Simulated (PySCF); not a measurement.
Species: C3H11GeNOSi.
Numbering: `[CH3:1][C:2](=[O:3])[NH:4][SiH2:5][CH2:6][GeH3:7]` (hydrogens: H8, H9, H10 on C1; H11 on N4; H12, H13 on Si5; H14, H15 on C6; H16, H17, H18 on Ge7)

Computed with PySCF at PBE0/pcSseg-1 and CAM-B3LYP/def2-SVPD, non-relativistic, on one gas-phase PBE0-D3(BJ)/def2-SVP geometry that isn't relaxed in the solvent. The solvent is an IEF-PCM continuum (Bondi radii, 1.10 Å for H, scaled by 1.2). Specific hydrogen bonds and non-electrostatic terms are outside this model. Spin–orbit coupling is left out although an atom past zinc is present.

Gas phase at PBE0/pcSseg-1: HOMO -7.53 eV, LUMO 0.33 eV, dipole 3.58 D.

Question: What does the continuum do to the energy, the frontier levels and the dipole at PBE0/pcSseg-1 in tetrahydrofuran and acetonitrile?

Answer: 
```json
{"solvent": "tetrahydrofuran", "ε": "7.426", "E(solvent) − E(gas) (kJ/mol)": "-25.65", "polarisation term (kJ/mol)": "-30.65", "distortion of the solute (kJ/mol)": "5.00", "HOMO (eV)": "-7.70", "LUMO (eV)": "0.34", "dipole (D)": "4.67"}
{"solvent": "acetonitrile", "ε": "35.69", "E(solvent) − E(gas) (kJ/mol)": "-31.40", "polarisation term (kJ/mol)": "-39.12", "distortion of the solute (kJ/mol)": "7.72", "HOMO (eV)": "-7.75", "LUMO (eV)": "0.33", "dipole (D)": "4.95"}
```

The polarisation term is half the interaction of the solute with the surface charges that it induces; the rest is the cost of distorting the solute's density. The sum is the electrostatic part of solvation alone. From tetrahydrofuran to acetonitrile the lowering changes by a factor 1.22, Onsager's factor (ε − 1)/(2ε + 1) by 1.18 and ε itself by 4.8.

Question: Which radius a makes the point-dipole formula ΔE = −[(ε − 1)/(2ε + 1)]·μ²/a³ give the value in acetonitrile, with the gas-phase dipole?

Answer: μ = 1.408 au and |ΔE| = 0.01196 Eh give a = 2.28 Å; the farthest nucleus lies 4.24 Å from the centroid of the nuclei, so such a sphere wouldn't even hold the nuclei. The formula assumes a rigid point dipole at the centre of a sphere.

Question: Which IAO charges (PBE0/pcSseg-1) respond most in acetonitrile (means over atoms taken as equivalent)?

Answer: 
```csv
atoms,environment,gas (e),solvent (e),change
O3,amide oxygen,-0.485,-0.543,-0.058
H11,amide N–H hydrogen,+0.267,+0.292,+0.025
H12/H13,Si–H hydrogen,-0.124,-0.134,-0.010
H14/H15,methylene hydrogen,+0.163,+0.171,+0.008
C2,amide carbonyl carbon,+0.447,+0.456,+0.009
H8/H9/H10,methyl hydrogen,+0.162,+0.170,+0.008
N4,amide nitrogen,-0.618,-0.611,+0.007
C1,methyl carbon next to a carbonyl,-0.470,-0.473,-0.003
```

Question: Which Mayer bond orders change most in acetonitrile?

Answer: 
| bond | length (Å) | gas | solvent | change |
| --- | --- | --- | --- | --- |
| C2–O3 | 1.217 | 1.899 | 1.836 | -0.063 |
| C2–N4 | 1.369 | 1.130 | 1.172 | +0.042 |
| Si5–C6 | 1.878 | 0.885 | 0.910 | +0.025 |
| C1–C2 | 1.509 | 0.995 | 1.012 | +0.017 |
| N4–H11 | 1.014 | 0.911 | 0.899 | -0.012 |
| Si5–H13 | 1.490 | 0.951 | 0.942 | -0.009 |
| N4–Si5 | 1.775 | 0.823 | 0.831 | +0.008 |
| C1–H8 | 1.101 | 0.948 | 0.941 | -0.007 |

Question: How do the nuclear quadrupole coupling constants eQVzz/h respond in acetonitrile?

Answer: 
| nucleus | Q (barn) | gas (MHz) | solvent (MHz) | η gas | η solvent |
| --- | --- | --- | --- | --- | --- |
| 17O at O3 | -0.0256 | 9.72 | 9.30 | 0.05 | 0.06 |
| 14N at N4 | 0.02044 | -3.54 | -3.26 | 0.46 | 0.44 |
| 73Ge at Ge7 | -0.196 | 6.99 | -4.67 | 0.79 | 0.81 |

With η near 1 two principal values are almost equal in size and opposite in sign, so the sign of the constant can flip.

Gas phase at CAM-B3LYP/def2-SVPD: HOMO -9.07 eV, LUMO 0.64 eV, dipole 3.68 D.

Question: What does the continuum do to the energy, the frontier levels and the dipole at CAM-B3LYP/def2-SVPD in acetonitrile?

Answer: 
```
     solvent      ε  E(solvent) − E(gas) (kJ/mol)  polarisation term (kJ/mol)  distortion of the solute (kJ/mol)  HOMO (eV)  LUMO (eV)  dipole (D)
acetonitrile  35.69                        -32.99                      -42.37                               9.38      -9.28       0.97        5.24
```

Question: How does the static polarisability (CAM-B3LYP/def2-SVPD, frozen core, with the continuum's full static response) change?

Answer: 
```json
{"medium": "gas", "isotropic (au)": "104.9", "principal values (au)": "87.3, 103.9, 123.4", "⟨r²⟩ of the electrons (bohr²)": "2074.7"}
{"medium": "acetonitrile", "isotropic (au)": "141.6", "principal values (au)": "124.5, 141.2, 159.1", "⟨r²⟩ of the electrons (bohr²)": "2076.9"}
```

The isotropic value in acetonitrile is 1.35 times the gas-phase one; no cavity-field correction is applied. ⟨r²⟩ is taken about the centre of nuclear charge.

The run took 41 s of wall time on Arm Neoverse V1, one thread (shared host), and the process peaked at 1.5 GiB of memory. This is the whole shielding run at PBE0/pcSseg-1 in acetonitrile, SCF included.

The values belong to the conformer `[CH3:1][C:2](=[O:3])[NH:4][SiH2:5][CH2:6][GeH3:7]`: C1–C2–N4–Si5 179°, C2–N4–Si5–C6 -178°, N4–Si5–C6–Ge7 54°.
